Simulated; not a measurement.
Four-centre ligand exchange

Start structure (CH7FGe, closed shell), relaxed at PBE0-D4/def2-TZVP:

| atom | x (Å) | y (Å) | z (Å) |
| --- | --- | --- | --- |
| Ge1 | -0.9385 | -0.0343 | -0.5050 |
| H2 | -0.5312 | 1.4639 | -0.6003 |
| H3 | -0.7950 | -0.6285 | -1.9141 |
| H4 | -2.4164 | -0.0482 | -0.0850 |
| C5 | 0.1977 | -0.9449 | 0.7871 |
| H6 | 1.1563 | 1.7760 | -0.4445 |
| F7 | 2.0792 | 1.7739 | -0.3462 |
| H8 | -0.0684 | -2.0010 | 0.8392 |
| H9 | 0.0729 | -0.5023 | 1.7758 |
| H10 | 1.2434 | -0.8544 | 0.4928 |

The step: CH₆Ge ([CH3][GeH3]) + HF → CH₅FGe ([CH3][GeH2][F]) + H₂; bonds formed: Ge1–F7, H2–H6; bonds broken: Ge1–H2, H6–F7. Program: an electronic-structure code. Basis: def2-TZVPP and def2-QZVPP. Cores are frozen in the correlated methods. Filled d shells of the heavier atoms are correlated. The def2 sets are not built for correlating such inner shells, so the correlated values are less sure here. Extrapolation: Hartree–Fock as exp(−7.88 √X), correlation as X^−2.97. Energies below are by CCSD(T) at an estimated basis limit (MP2 extrapolated from triple and quadruple zeta, plus CCSD(T) − MP2 in triple zeta).

Question: What are the electronic barrier and the energy of the step, from the start structure to the end structure? (To be estimated.)

Answer: Computed: Barrier 1.801 eV; step energy -0.365 eV (downhill); reverse barrier, their difference, 2.165 eV. Barrier and step energy count from the start structure, the reverse barrier from the end structure.

The saddle point: One imaginary mode of 1131i cm⁻¹.
```json
{"pair": "Ge1–F7", "start (Å)": "3.52", "saddle (Å)": "2.08", "end (Å)": "1.75"}
{"pair": "H2–H6", "start (Å)": "1.72", "saddle (Å)": "0.94", "end (Å)": "0.75"}
{"pair": "Ge1–H2", "start (Å)": "1.56", "saddle (Å)": "1.86", "end (Å)": "3.94"}
{"pair": "H6–F7", "start (Å)": "0.93", "saddle (Å)": "1.25", "end (Å)": "2.57"}
```

Zero-point energy (harmonic, PBE0-D4): ZPE is 1.929 eV at the start and 1.844 eV at the saddle, so the barrier goes from 1.801 to 1.715 eV.

The T1 diagnostic stays at or below 0.013.

Labels in which every atom is bracketed show which atoms are joined, not bond orders.

For scale, one of the runs: CCSD(T)/def2-TZVPP, 208 basis functions, launched by `dft run in.yaml --threads 4 --pin off --events-out ev --progress --plain --max-ram 9574MiB`. The run took 100 s on 4 CPU threads of an Intel Xeon (shared host), with 2.9 GiB of host memory at its peak.
